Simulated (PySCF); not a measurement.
Geometry (Å), atoms numbered from 1 in this order:
```xyz
26

C     4.552    0.042    0.661
C     3.196    0.122    0.145
C     2.067    0.192   -0.292
C     0.710    0.270   -0.832
C     0.535   -0.450   -2.179
C    -0.919   -0.358   -2.659
Al   -2.054   -0.151   -1.022
N    -0.322   -0.213    0.139
C    -0.399    0.666    1.310
C    -0.080   -1.598    0.564
H     4.908    1.026    1.003
H     4.610   -0.652    1.514
H     5.248   -0.320   -0.111
H     0.464    1.335   -0.996
H     0.852   -1.499   -2.057
H     1.262   -0.007   -2.880
H    -1.048    0.533   -3.298
H    -1.171   -1.224   -3.290
H    -2.925   -1.375   -0.451
H    -2.600    1.335   -0.724
H    -0.610    1.693    0.984
H     0.547    0.648    1.878
H    -1.220    0.335    1.960
H     0.898   -1.689    1.065
H    -0.105   -2.271   -0.302
H    -0.881   -1.903    1.250
```

Geometry: PBE0-D3(BJ)/def2-SVP; GIAO shifts from PySCF 2.14, gas phase, non-relativistic, averaged over equivalent atoms.

At HF/pcSseg-1 (257 basis functions, 63 s wall time on 1 thread of an Arm Neoverse N1, shared host):
```csv
atoms,δ (ppm)
C2,91.5
C3,79.8
C4,52.7
C9,42.1
C10,35.1
C5,29.6
C1,3.1
C6,-2.5
Al7,80.3
N8,28.5
H19,3.72
H20,3.66
H14,2.67
H21/H22/H23,2.38
H24/H25/H26,2.14
H11/H12/H13,1.94
H16,1.89
H15,1.36
H17,-0.04
H18,-0.12
```

Shifts are taken against calculated references (same method and geometry level): TMS for 13C (σref 190.85), 1H (σref 31.69); 27Al (σref 516.24) against AlH4-; 15N (σref 265.72) vs NH3.

Problem. Estimate the result of repeating the calculation with PBE0/pcSseg-1.

Solution. 
```
      atoms  δ at PBE0/pcSseg-1  change
         C2                91.5    +0.0
         C3                79.9    +0.1
         C4                62.3    +9.6
         C9                46.6    +4.5
        C10                38.4    +3.3
         C5                34.2    +4.6
         C1                 4.5    +1.4
         C6                -0.6    +1.9
        Al7               100.8   +20.5
         N8                54.3   +25.8
        H19                4.14   +0.42
        H20                4.09   +0.43
        H14                3.14   +0.47
H21/H22/H23                2.47   +0.09
H24/H25/H26                2.21   +0.07
H11/H12/H13                1.95   +0.01
        H16                2.14   +0.25
        H15                1.64   +0.28
        H17                0.19   +0.23
        H18                0.09   +0.21
```

Shifts are taken against calculated references (same method and geometry level): 13C (σref 184.41), 1H (σref 31.27) vs TMS; AlH4- for 27Al (σref 489.28); NH3 for 15N (σref 265.67).

The largest change is at N8 (donor nitrogen of a Lewis adduct). Cost: 257 basis functions, 2.4 min wall time on 1 thread of an Arm Neoverse N1, shared host. The order of the carbon signals is the same at both levels.

Experimental scales use liquid or dissolved standards, which lie at an offset from isolated NH3 (liquid NH3: subtract about 20 ppm).
